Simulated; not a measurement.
Species: neutral rutherfordium. Configuration: [Rn] 5f13.5 6d2.5 7s2 (fractional occupations, a model configuration). All-electron calculation, scalar-relativistic Kohn-Sham, PBE, spin-polarised, spherical densities, point nucleus; open shells are filled with parallel spins first (spin-orbit coupling, left out, can overturn this in heavy ions). Program: a radial shooting solver on a logarithmic mesh with Libxc functionals.

Unscreened Slater integrals over Kohn-Sham orbitals (eV). They are taken over the spin-up orbitals.

integral     value
F0(6d,6d)   9.4253
F2(6d,6d)   4.7258
F4(6d,6d)   3.0549
F0(6d,7s)   8.3517
G2(6d,7s)   3.4520
F0(6d,5f)   12.324
F2(6d,5f)   3.2185
F4(6d,5f)   1.5531
G1(6d,5f)   1.4029
G3(6d,5f)   1.1005
G5(6d,5f)  0.84235
F0(6d,6p)   11.648
F2(6d,6p)   5.0226
G1(6d,6p)   5.2384
G3(6d,6p)   3.2428
F0(7s,7s)   7.7425
F0(7s,5f)   9.9227
G3(7s,5f)  0.43087
F0(7s,6p)   9.5483
G1(7s,6p)   1.0128
F0(5f,5f)   26.544
F2(5f,5f)   13.243
F4(5f,5f)   8.6963
F6(5f,5f)   6.4075
F0(5f,6p)   19.605
F2(5f,6p)   8.1650
G2(5f,6p)   4.7500
G4(5f,6p)   3.5854
F0(6p,6p)   16.898
F2(6p,6p)   9.2175

Derived for the open shells (J is the average intra-shell exchange parameter used in DFT+U). 5f: F4/F2 = 0.657, F6/F2 = 0.484, J = (286 F2 + 195 F4 + 250 F6)/6435 = 1.101 eV. 6d: Racah B = F2/49 - 5 F4/441 = 0.06181 eV, C = 35 F4/441 = 0.2424 eV, C/B = 3.92, F4/F2 = 0.646, J = (F2 + F4)/14 = 0.5558 eV.

Run time: the calculation behind this took 0.41 s of wall time on one thread (processor not recorded).
